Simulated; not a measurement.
Ag22+, configuration [Ne] 3s1.75 3p6 3d7 4d0.25 (fractional occupations, a model configuration).

All-electron calculation, Dirac Kohn-Sham, Wu-Cohen GGA, spin-unpolarised, spherical densities, point nucleus; open shells are shared between the two j in proportion to 2j + 1. Program: a radial shooting solver on a logarithmic mesh with Libxc functionals.

Energy parts (hartree):
total: -5056.14541
kinetic: 5301.74284
electron-nucleus: -11531.32016
Hartree: 1295.88832
exchange-correlation: -122.45641

Orbitals (lengths in bohr, moments of r in powers of bohr; r(max) is where P^2 peaks):
| orbital | occ. | eigenvalue (hartree) | r(max) | <r^4> |
|---|---|---|---|---|
| 1s1/2 | 2 | -959.0463 | 0.02016 | 4.451e-06 |
| 2s1/2 | 2 | -165.1718 | 0.1139 | 0.0007767 |
| 2p1/2 | 2 | -155.6748 | 0.08804 | 0.0005044 |
| 2p3/2 | 4 | -149.1919 | 0.09228 | 0.0005804 |
| 3s1/2 | 1.75 | -50.46380 | 0.3253 | 0.03057 |
| 3p1/2 | 2 | -46.75130 | 0.3105 | 0.02892 |
| 3p3/2 | 4 | -45.47710 | 0.3195 | 0.03195 |
| 3d3/2 | 2.8 | -39.13381 | 0.2595 | 0.02468 |
| 3d5/2 | 4.2 | -38.86271 | 0.2620 | 0.02543 |
| 4s1/2 | 0 | -23.33965 | 0.7126 | 0.4900 |
| 4p1/2 | 0 | -21.89369 | 0.7174 | 0.5214 |
| 4p3/2 | 0 | -21.50803 | 0.7322 | 0.5593 |
| 4d3/2 | 0.1 | -19.15861 | 0.7268 | 0.5971 |
| 4d5/2 | 0.15 | -19.07751 | 0.7309 | 0.6083 |

The highest occupied level is 4d5/2 at -519.13 eV. The configuration is held as typed, so some empty levels lie below it. The density falls to 0.001 e/bohr^3 at r = 1.39 bohr. Summed over all electrons, <r^2> = 2.239 bohr^2, which gives a Langevin (diamagnetic) susceptibility term of -1.77 x 10^-6 cm^3/mol.

Cost: the calculation behind this took 0.15 s of wall time on one thread (processor not recorded).
